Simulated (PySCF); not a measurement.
Isomers of CH8Si3. Isolated molecules, 0 K electronic values unless said otherwise. One relaxed conformer stands for each flexible species; it need not be the lowest. Strings in code marks are SMILES.

A: `[SiH2]=C[SiH2][SiH3]` (Si–C–Si–Si torsion 0°)
B: `C1[SiH2][SiH2][SiH2]1`
C: `[SiH2]=C([SiH3])[SiH3]`
D: `C[Si]([SiH3])=[SiH2]`

### Question
Put the candidates in order of HOMO, lowest first, for PBE0-D3(BJ)/def2-TZVP in PySCF.

### Answer
B (-7.16 eV), C (-7.11 eV), A (-6.94 eV), D (-5.72 eV)
